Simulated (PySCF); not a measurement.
**Static response to an electric field**

Species: C5H9OPSi.
Structure used (GFN2-xTB), in Å, numbered top down from 1:
```
atom  x, y, z in Å
C1    -1.5833    1.3774   -0.9480
P2    -1.1089    0.7891    0.7428
Si3   -2.0090   -1.2703    0.7120
C4     0.5878    0.3025    0.3902
C5     1.5016    0.6597   -0.5642
C6     2.7005   -0.0120   -0.2274
C7     2.4357   -0.7129    0.9061
O8     1.1613   -0.5256    1.2922
H9    -1.1156    2.3433   -1.1312
H10   -2.6630    1.5055   -0.9742
H11   -1.2778    0.6712   -1.7174
H12   -1.5364   -1.9670    1.9042
H13   -1.6486   -2.0365   -0.4877
H14   -3.4615   -1.0881    0.7420
H15    1.3414    1.3103   -1.3996
H16    3.6293    0.0264   -0.7597
H17    3.0395   -1.3607    1.5101
```

Level: CAM-B3LYP/def2-SVPD (PySCF), static field, nuclei fixed, core orbitals frozen in the response. The polarisability tensor in these axes (au):

```
x   140.46  -1.14  -3.33
y    -1.14 105.73 -13.11
z    -3.33 -13.11  99.25
```

Task: Diagonalise the tensor; give its mean and Δα, where Δα² is half the sum of the squared differences of the eigenvalues.

Result: Principal values 88.77, 115.94 and 140.73 au; mean 115.14 au = 17.06 Å³ = 18.98 × 10⁻⁴⁰ C²·m²/J; Δα = 45.01 au (39 % of the mean).

Task: What is the dipole moment, and where does it point?

Result: (0.35, 0.01, -1.56) D, 1.60 D in size, pointing from the negative to the positive side. Measured along this direction, the outermost atoms are H12 at the negative end and H15 at the positive end.

Task: Rayleigh depolarisation ratio (linearly polarised light, static tensor)?

Result: ρ = 3Δα²/(45ᾱ² + 4Δα²) = 6077.9/(596612 + 8103.9) = 0.0101.

Task: What molar refraction does this α imply?

Result: Lorentz–Lorenz: R = (4π/3)N_A α = 2.5225 cm³/(mol·Å³) × 17.06 Å³ = 43.0 cm³/mol, in the limit of long wavelengths.

Task: Give the eigenvalues of the traceless quadrupole moment Θ = ½Σq(3rr − r²1), origin at the centre of nuclear charge.

Result: -8.78, 1.65, 7.12 D·Å. The values depend on the origin, since the dipole doesn't vanish. The electronic extent ⟨r²⟩ about the same centre is 1450 bohr², a root-mean-square distance of 2.31 Å for the 76 electrons.

Isolated species at its GFN2-xTB geometry (one conformer only).

Time and hardware: the TDDFT CAM-B3LYP/def2-SVPD run behind this (17 atoms in its input) took 68 s on one thread (processor not recorded).
